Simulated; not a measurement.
Reactions of C$_{2}$H$_{6}$GeO, SMILES `[CH3][GeH2][CH]=O`.

Isolated molecules relaxed with PBE0-D4/def2-TZVP; ΔE leaves out vibrations. CCSD(T)/CBS is the MP2 limit (def2-TZVPP, def2-QZVPP) plus CCSD(T) − MP2 in def2-TZVPP, frozen cores. This one scheme is used for every species. Functionals use def2-TZVPP. B3LYP here is the variant with VWN-RPA as its local correlation; programs differ in this. For Br, Ge outer-core shells are correlated without core-valence functions, which leaves a few kJ/mol of doubt a bond. Scalar relativity is left out up to krypton. One conformer a species, not always the lowest.

```
                                                                   reaction  ωB97M-V (eV)  r2SCAN-D4 (eV)  B3LYP-D4 (eV)  PBE0-D4 (eV)  CCSD(T)/CBS(def2) (eV)
                                   `[CH3][GeH2][CH]=O` → `C=[CH][GeH2][OH]`         -0.53           -0.48          -0.49         -0.47                   -0.62
           `[CH3][GeH2][CH]=O` + `N=C(N)O` → `N/C(O)=N\C=O` + `[CH3][GeH3]`         -0.90           -1.00          -0.92         -0.99                   -0.82
                    `[CH3][GeH2][CH]=O` + `NBBr` → `CNBBr` + `O=[CH][GeH3]`          0.68            0.67           0.63          0.65                    0.69
                                     `[CH3][GeH2][CH]=O` → `O=C[CH2][GeH3]`         -0.15           -0.17          -0.14         -0.18                   -0.15
               `[CH3][GeH2][CH]=O` + `C=CF` → `C=[C](F)[GeH2][CH3]` + `C=O`         -0.04            0.00          -0.01         -0.01                   -0.07
`[CH3][GeH2][CH]=O` + `N[SiH2]B(F)F` → `[NH2][GeH2][CH]=O` + `C[SiH2]B(F)F`          0.32            0.32           0.33          0.31                    0.33
```

Largest T1 diagnostic: 0.016, for `N/C(O)=N\C=O`.

Wall-clock times of runs on species here (4 to 12 atoms): PBE0-D4/def2-TZVPP single point (15 runs), 0.35 to 4 s each; B97M-V/def2-TZVPP single point (9 runs), 1.1 to 8.5 s each; MP2/def2-QZVPP single point (14 runs), 5.5 to 37 s each; CCSD(T)/def2-TZVPP single point (15 runs), 1 s to 6.8 min each. They ran on 2 to 4 threads of various AMD EPYC, Arm Neoverse and Intel Xeon processors (where recorded). Some hosts were shared, so the times are rough. The program was a development build.
